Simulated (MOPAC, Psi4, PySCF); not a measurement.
Torsional profile of SMILES N#C[SiH2][SiH2]C#N. Scanned: dihedral C2–Si3–Si4–C5; all other coordinates were relaxed at B3LYP-D3(BJ)/def2-SVP. Points at φ and −φ are mirror images. Heavy atoms are numbered in the order of the SMILES N#C[SiH2][SiH2]C#N, hydrogens after them in the order of the atoms that carry them; the mirror image has the same energies with the sign of each dihedral reversed.

Methods: PM6, restricted, heats of formation // B3LYP-D3(BJ)/def2-SVP (MOPAC); RKS-B3LYP/6-311+G** = restricted B3LYP/6-311+G**, spherical d, density fitting // B3LYP-D3(BJ)/def2-SVP (PySCF); RKS-M06-2X/6-31G* = restricted M06-2X/6-31G*, spherical d, density fitting // B3LYP-D3(BJ)/def2-SVP (PySCF); MP2/cc-pVTZ = Psi4 with DF-MP2 (frozen core)/cc-pVTZ // B3LYP-D3(BJ)/def2-SVP.

Energies relative to the lowest point of each profile, in kJ/mol; the last columns give the difference from MP2:

```
φ / °   PM6  RKS-B3LYP/6-311+G**  RKS-M06-2X/6-31G*  MP2/cc-pVTZ  PM6 − MP2/cc-pVTZ  RKS-B3LYP/6-311+G** − MP2/cc-pVTZ  RKS-M06-2X/6-31G* − MP2/cc-pVTZ
-----  ----  -------------------  -----------------  -----------  -----------------  ---------------------------------  -------------------------------
-150   1.75                 2.11               1.93         2.34              -0.60                              -0.24                            -0.41
-120   3.52                 4.63               4.28         4.99              -1.47                              -0.37                            -0.71
-90    2.03                 3.71               3.27         3.28              -1.25                               0.43                            -0.02
-60    1.15                 3.51               2.84         1.98              -0.83                               1.52                             0.85
-30    3.39                 7.40               5.85         5.28              -1.89                               2.12                             0.57
0      5.33                10.17               8.13         8.04              -2.72                               2.13                             0.09
30     3.39                 7.40               5.85         5.28              -1.89                               2.12                             0.57
60     1.15                 3.51               2.84         1.98              -0.83                               1.52                             0.85
90     2.03                 3.71               3.27         3.28              -1.25                               0.43                            -0.02
120    3.52                 4.63               4.28         4.99              -1.47                              -0.37                            -0.71
150    1.75                 2.11               1.93         2.34              -0.60                              -0.24                            -0.41
180    0.00                 0.00               0.00         0.00               0.00                               0.00                             0.00
```

PM6 is furthest from MP2/cc-pVTZ at 0 (-2.72 kJ/mol, below); its mean absolute difference over the points is 1.23 kJ/mol.

RKS-B3LYP/6-311+G** is furthest from MP2/cc-pVTZ at 0 (2.13 kJ/mol, above); its mean absolute difference over the points is 0.96 kJ/mol.

RKS-M06-2X/6-31G* is furthest from MP2/cc-pVTZ at -60 (0.85 kJ/mol, above); its mean absolute difference over the points is 0.44 kJ/mol.
